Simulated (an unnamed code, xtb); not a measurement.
One start relaxed at several levels (xtb for GFN2-xTB, else the unnamed code in def2-TZVP; the unnamed code runs restricted): Si(SiH3)4, start shape: tetrahedral.

```xyz
17

Si     0.0000     0.0000     0.0000
Si     0.7165     1.5189     1.5987
H      0.9429     0.8162     2.8815
H      1.9797     2.1476     1.1519
H     -0.3149     2.5639     1.7848
Si    -0.3542     1.1020    -2.0091
H     -0.0478     2.5405    -1.8444
H      0.5266     0.5267    -3.0502
H     -1.7680     0.9430    -2.4173
Si    -1.9790    -0.9843     0.7011
H     -2.7951    -1.3476    -0.4789
H     -1.6745    -2.2030     1.4836
H     -2.7323    -0.0313     1.5466
Si     1.6167    -1.6367    -0.2907
H      1.5665    -2.1389    -1.6819
H      2.9543    -1.0630    -0.0219
H      1.3625    -2.7540     0.6460
```
Charge 0, spin multiplicity 1.

Saddle points are followed down their imaginary modes. Bonds are judged by distance (1.2 times the sum of covalent radii, 1.32 for bridging hydrogen, 1.5 where pieces are held stiffly; atoms across a flat four-ring of two O, N, S or halogen bridges, and doubly bridged s-block atoms, are not joined).

| level | first stationary point | lowering from it (kcal/mol) | final structure | point group | Si–Si bonds (Å) | Si–H bonds (Å) | lowest mode (cm⁻¹) | rough cost (core-s, shared machine) |
|---|---|---|---|---|---|---|---|---|
| GFN2-xTB | minimum | 0.0 | same bonds, tetrahedral | Td | 2.344 | 1.465 | 39 | - |
| PBE | first-order saddle, 80i cm⁻¹ | 0.7 | same bonds, tetrahedral | Td | 2.351 | 1.497 | 68 | 1000 |
| PBE0 | first-order saddle, 80i cm⁻¹ | 0.7 | same bonds, tetrahedral | Td | (withheld) | (withheld) | 66 | 3000 |

Estimate the withheld PBE0 entries.


- PBE0, Si–Si bonds (Å): 2.341
- PBE0, Si–H bonds (Å): 1.488
